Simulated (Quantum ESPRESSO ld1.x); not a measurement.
Po34+, 50 electrons, occupied as [Kr] 4d10 4f4. Calculated with ld1.x of Quantum ESPRESSO 7.5: Dirac Kohn-Sham, BLYP, spin-unpolarised, spherical densities, point nucleus; open shells are shared between the two j in proportion to 2j + 1.

Normalised radial functions P(r) = r R(r) (large component), r in bohr:

r           4s1/2    4p1/2   4f7/2
0.001395   0.2929   0.0467  0.0000
0.001773   0.3403   0.0598  0.0000
0.002273   0.3925   0.0778  0.0000
0.002889   0.4438   0.1012  0.0000
0.003673   0.4915   0.1325  0.0000
0.004669   0.5292   0.1742  0.0000
0.005983   0.5477   0.2314  0.0000
0.007606   0.5331   0.3035  0.0001
0.009669   0.4715   0.3943  0.0002
0.01239    0.3423   0.5073  0.0005
0.01575    0.1436   0.6288  0.0012
0.02002   -0.1235   0.7458  0.0029
0.02546   -0.4286   0.8270  0.0068
0.03262   -0.7111   0.8216  0.0159
0.04147   -0.8423   0.6689  0.0348
0.05272   -0.7127   0.3238  0.0733
0.06755   -0.2381  -0.2215  0.1506
0.08588    0.4565  -0.8021  0.2849
0.1092     1.0726  -1.1749  0.5025
0.1388     1.1786  -1.0412  0.8151
0.1778     0.4768  -0.2408  1.2095
0.2261    -0.7409   0.8996  1.5700
0.2874    -1.7698   1.7931  1.7700
0.3683    -1.9735   1.9326  1.6772
0.4682    -1.3902   1.3727  1.2932
0.5952    -0.6395   0.6534  0.7745
0.7567    -0.1825   0.1974  0.3365
0.9697    -0.0274   0.0323  0.0929
1.233     -0.0021   0.0028  0.0157

4s1/2: eigenvalue -2114.0 eV, 3 radial nodes at r = 0.0180, 0.0737, 0.197 bohr, <r> = 0.354 bohr, 90 % of the charge inside 0.503 bohr. 4p1/2: eigenvalue -1985.3 eV, 2 radial nodes at r = 0.0616, 0.188 bohr, <r> = 0.351 bohr, 90 % of the charge inside 0.506 bohr. 4f7/2: eigenvalue -1321.4 eV, 0 radial nodes, <r> = 0.359 bohr, 90 % of the charge inside 0.541 bohr.

The run behind this took 1.6 s of wall time on one thread (processor not recorded).
